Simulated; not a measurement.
Consider the redistribution: `[CH3][Ge]([F])([F])[AlH2]` + `C/N=C\[Se]C` → `C/N=C\[Se][AlH2]` + `[CH3][Ge]([CH3])([F])[F]`.

Calculated with an electronic-structure code (gas phase, PBE0-D4/def2-TZVP geometries, no zero-point term in ΔE). CBS: MP2 limit from def2 TZ/QZ plus the TZ coupled-cluster correction, frozen cores. Double bonds are as drawn, so ΔE can hold a change between cis and trans. DFT in def2-TZVPP. B3LYP here is the variant with VWN-RPA as its local correlation; programs differ in this. For Ge, Se outer-core shells are correlated without core-valence functions, which leaves a few kJ/mol of doubt a bond. Scalar relativity is left out up to krypton. Each species was taken in one conformer, which may not be the lowest.

`[CH3][Ge]([F])([F])[AlH2]`:

Z-matrix (Å, degrees):
```
C
Ge 1 1.938
H 1 1.091 2 110.4
H 1 1.091 2 108.3 3 119.6
H 1 1.091 2 110.4 3 -120.8
F 2 1.751 1 105.1 3 -174.0
F 2 1.751 1 105.2 3 -65.4
Al 2 2.510 1 127.8 3 60.3
H 8 1.585 2 119.4 1 -0.1
H 8 1.580 2 118.3 1 179.9
```

`C/N=C\[Se]C`:

Cartesian coordinates in Å:
```
C -0.300 1.566 -1.766
N -0.572 1.610 -0.354
C -0.273 0.625 0.361
Se 0.547 -1.012 -0.212
C 0.436 -1.900 1.512
H -0.934 2.284 -2.288
H 0.744 1.843 -1.954
H -0.467 0.568 -2.196
H -0.467 0.650 1.435
H 0.952 -2.853 1.408
H 0.937 -1.303 2.273
H -0.603 -2.077 1.781
```

`C/N=C\[Se][AlH2]`:

```xyz
11

C     1.540   -0.537    0.332
N     0.833    0.212    1.329
C    -0.408    0.221    1.439
Se   -1.754   -0.757    0.382
Al   -1.562    0.480   -1.559
H     1.941    0.160   -0.410
H     0.919   -1.284   -0.176
H     2.394   -1.029    0.802
H    -0.876    0.806    2.229
H    -2.552    0.101   -2.730
H    -0.475    1.626   -1.638
```

`[CH3][Ge]([CH3])([F])[F]`:

Cartesian coordinates in Å:
```
C -0.805 -0.566 1.406
Ge 0.187 -0.501 -0.244
C 0.578 1.174 -1.110
F 1.695 -1.323 0.017
F -0.636 -1.509 -1.393
H -0.910 -1.605 1.716
H -1.796 -0.133 1.266
H -0.279 -0.012 2.184
H -0.348 1.688 -1.371
H 1.145 0.978 -2.020
H 1.169 1.811 -0.451
```

| level | ΔE (kJ/mol) | difference from CCSD(T)/CBS |
| --- | --- | --- |
| r2SCAN-D4 | -139.5 | 3.6 |
| B3LYP-D4 | -131.8 | 11.3 |
| ωB97X-V | -135.8 | 7.3 |
| ωB97M-V | -140.3 | 2.8 |
| B2PLYP | -136.2 | 6.9 |
| PBE | -123.5 | 19.6 |
| r2SCAN | -138.8 | 4.3 |
| PBE0 | -132.9 | 10.2 |
| B3LYP | -127.9 | 15.2 |
| MP2/def2-TZVPP | -148.4 | -5.3 |
| SCS-MP2/def2-TZVPP | -142.4 | 0.7 |
| CCSD(T)/def2-TZVPP | -141.9 | 1.2 |
| HF/def2-QZVPP | -144.2 | -1.1 |
| MP2/def2-QZVPP | -148.6 | -5.5 |
| HF/CBS(def2) | -144.1 | -1.0 |
| CCSD/CBS(def2) | -143.1 | 0.0 |
| CCSD(T)/CBS | -143.1 | 0 |

Largest T1 diagnostic among the species: 0.013.

From PBE to PBE0 (25 % exact exchange), in def2-TZVPP and without D4, ΔE moves by −9.5 kJ/mol. The D4 term adds −3.9 kJ/mol with B3LYP and −2.3 kJ/mol with PBE0; it sums over pairs of atoms, weighted by their polarisabilities, and B3LYP, whose exchange is more repulsive, gets the larger term.

CCSD(T)/CBS has its own doubt, a few kJ/mol and more with outer-core shells, so smaller differences from it don't rank the levels.

Wall-clock times of runs on species here (10 to 12 atoms): PBE0-D4/def2-TZVPP single point (4 runs), 1.4 to 3.9 s each; B3LYP-D4/def2-TZVPP single point (4 runs), 2.3 to 6 s each; B97M-V/def2-TZVPP single point (2 runs), 5.5 to 11 s each; wB97M-V/def2-TZVPP single point (4 runs), 4.8 to 15 s each; PBE0-D4/def2-TZVP relaxation (4 runs), 21 to 55 s each; CCSD(T)/def2-TZVPP single point (4 runs), 1.7 to 4.2 min each. They ran on 4 threads of various AMD EPYC, Arm Neoverse and Intel Xeon processors. The hosts were shared, and the program was a development build.
